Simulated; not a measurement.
Species: W4+. Configuration: [Xe] 4f14 5d2.

Method: Dirac Kohn-Sham, PBE, spin-unpolarised, spherical densities, finite nucleus; open shells are shared between the two j in proportion to 2j + 1; Fermi nuclear charge, rms radius 5.3658 fm; computed with a radial shooting solver on a logarithmic mesh with Libxc functionals.

Energy parts (eV):
part                       energy
total                  -439739.34
kinetic                 495209.53
electron-nucleus      -1095176.00
Hartree                 169037.55
exchange-correlation     -8810.42

Orbitals (lengths in bohr, moments of r in powers of bohr; r(max) is where P^2 peaks; r(90%) holds 90 % of the orbital's charge):
orbital  occ.  eigenvalue (eV)   r(max)      <r>  r(90%)
1s1/2       2        -69415.65  0.01146  0.01835  0.0334
2s1/2       2        -12009.65  0.06588  0.07695   0.120
2p1/2       2        -11488.88  0.04896  0.06365   0.106
2p3/2       4        -10136.19  0.05580  0.07161   0.116
3s1/2       2        -2799.227   0.1855   0.2006   0.295
3p1/2       2        -2566.729   0.1737   0.1905   0.287
3p3/2       4        -2274.220   0.1877   0.2053   0.307
3d3/2       4        -1881.891   0.1471   0.1797   0.280
3d5/2       6        -1818.274   0.1509   0.1842   0.286
4s1/2       2        -611.9690   0.4211   0.4495   0.646
4p1/2       2        -515.4384   0.4209   0.4546   0.662
4p3/2       4        -447.6653   0.4504   0.4878   0.709
4d3/2       4        -288.9276   0.4471   0.5047   0.757
4d5/2       6        -276.4388   0.4565   0.5161   0.774
4f5/2       6         -77.8302   0.4262   0.6000   0.993
4f7/2       8         -75.5847   0.4312   0.6092    1.01
5s1/2       2        -121.8642   0.9618    1.060    1.52
5p1/2       2         -92.9129    1.029    1.158    1.68
5p3/2       4         -82.6957    1.110    1.250    1.81
5d3/2     0.8         -44.1149    1.379    1.642    2.46
5d5/2     1.2         -43.0301    1.412    1.680    2.52

The highest occupied level is 5d5/2 at -43.030 eV. For comparison, the ionisation energy in NIST's Atomic Spectra Database is 51.6 eV (semi-empirical). In exact Kohn-Sham theory the highest level is minus the ionisation energy, but local and semilocal functionals leave it too shallow, through self-interaction and a potential that decays too fast; potentials with the right tail come closer. The density falls to 0.001 e/bohr^3 at r = 3.16 bohr. Summed over all electrons, <r^2> = 31.23 bohr^2, which gives a Langevin (diamagnetic) susceptibility term of -24.7 x 10^-6 cm^3/mol.

Beside tabulated values, note that spin-unpolarised runs miss the spin-polarisation part of the exchange energy of open shells.

Run time: the calculation behind this needed 0.16 s of wall time on one thread (processor not recorded).
